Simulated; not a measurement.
The numbers below are computed, except where a source is named.
These are the eigenvalues of the occupied orbitals of an atom or ion with whole-number occupations (hartree). Level of theory: Dirac Kohn-Sham, PBE, spin-unpolarised, spherical densities, point nucleus (a radial shooting solver on a logarithmic mesh with Libxc functionals).

1s1/2: -8264.040
2s1/2: -1729.393
2p1/2: -1674.523
2p3/2: -1124.721
3s1/2: -469.2435
3p1/2: -445.7799
3p3/2: -311.3106
3d3/2: -280.7291
3d5/2: -259.8223
4s1/2: -138.4092
4p1/2: -127.4328
4p3/2: -88.41576
4d3/2: -73.34862
4d5/2: -67.55727
4f5/2: -47.87585
4f7/2: -46.14289
5s1/2: -38.59860
5p1/2: -33.70192
5p3/2: -22.08956
5d3/2: -15.56150
5d5/2: -14.01640
6s1/2: -8.60328
6p1/2: -6.73123
5f5/2: -6.17950
5f7/2: -5.82012
6p3/2: -3.93738
6d3/2: -1.80942
6d5/2: -1.54635
7s1/2: -1.34224
7p1/2: -0.83672
7p3/2: -0.43394
6f5/2: -0.01561

Which element is it, and in what charge state? The configuration may be excited. Open shells, if any, fill j = l - 1/2 first.

Answer. Z = 118, oganesson, charge 0: Og in [Rn] 5f14 6d9 7s2 7p6 6f1. The list shows which subshells hold electrons but not how many an open one holds; the 1s level, -8264 hartree, gives Z - s = 128.6 by -(Z - s)^2/2, which with screening and relativity narrows Z to a few neighbours, and the depths of the outer levels then fix element, charge and occupations together.

The calculation behind this needed 0.24 s of wall time on one thread (processor not recorded).
